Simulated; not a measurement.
The same hydrogenolysis along the group B, Ga, In.

Isolated molecules relaxed with PBE0-D4/def2-TZVP; ΔE leaves out vibrations. CCSD(T)/CBS adds triple-zeta CCSD(T) − MP2 to the extrapolated MP2 energy (def2 sets, frozen cores). This one scheme is used for every species. Functionals use def2-TZVPP. def2 core potentials past Kr. For Ga, In outer-core shells are correlated without core-valence functions, which leaves a few kJ/mol of doubt a bond. Scalar relativity is left out up to krypton. Each species was taken in one conformer, which may not be the lowest.

```json
{"reaction": "`CBCO` + H₂ → `CBC` + H₂O", "PBE0-D4 (kJ/mol)": "-120", "PBE-D4 (kJ/mol)": "-113"}
{"reaction": "`[CH3][GaH][CH2]O` + H₂ → `[CH3][GaH][CH3]` + H₂O", "PBE0-D4 (kJ/mol)": "-135", "PBE-D4 (kJ/mol)": "-127"}
{"reaction": "`[CH3][InH][CH2]O` + H₂ → `[CH3][InH][CH3]` + H₂O", "PBE0-D4 (kJ/mol)": "-136", "PBE-D4 (kJ/mol)": "-126"}
```

(1) Give the CCSD(T)/CBS values in the same order. (An estimate is asked.)

Largest T1 diagnostic: 0.012, for `[CH3][InH][CH2]O`.

Answers

(1) Computed: -126, -141, -142 kJ/mol.

Wall times of runs on species here (2 to 11 atoms): PBE-D4/def2-TZVPP single point (8 runs), 0.1 to 3.8 s each; PBE0-D4/def2-TZVP vibrational analysis (7 runs), 0.15 s to 3.7 min each. They ran on 2 to 4 threads of various Arm Neoverse processors (where recorded). Some hosts were shared, so the times are rough. The program was a development build.
